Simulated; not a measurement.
## Which isomer of GeH4NO gives these data?

These gas-phase data were calculated for one isomer of GeH4NO at B3LYP-D3(BJ)/def2-SVP (harmonic, unscaled wavenumbers; equilibrium rotational constants with average atomic masses):

- rotational constants: 14.25, 6.861, 4.831 GHz
- all wavenumbers above 1500 cm⁻¹: 3840, 3626, 3526, 1890, 1533

Candidates:

(1) `[NH][GeH2][OH]`, a doublet
(2) `[NH2][GeH][OH]`, a doublet

**Question.** Which candidate do the data belong to?

**Answer.** Candidate (2). 2 modes lie between 3250 and 3800 cm⁻¹, one for each N–H bond, while (1) has 1.

The same quantities for all candidates:

|  | rotational constants (GHz) | wavenumbers above 1500 cm⁻¹ | E above the lowest, B3LYP-D3(BJ)/def2-SVP (kcal/mol) |
| --- | --- | --- | --- |
| (1) | 14.98, 6.701, 4.959 | 3835, 3399, 2138, 2086 | 28.3 |
| (2) | 14.25, 6.861, 4.831 | 3840, 3626, 3526, 1890, 1533 | 0.0 |

Harmonic stretches to hydrogen usually lie a few per cent above observed fundamentals. Each candidate is one conformer. Open shells are spin-unrestricted. Programs: an electronic-structure code.

Cost: 4 timed runs behind this (inputs of 7 atoms) needed 38 to 70 s of wall time each, on one thread of Intel Xeon 6975P-C (Granite Rapids). Launch command: `dft run input.yaml --threads 1 --pin off --max-ram 2610MiB --events-out events.jsonl --progress --plain --runs-dir runs`. The hosts were shared, and the program was a development build.
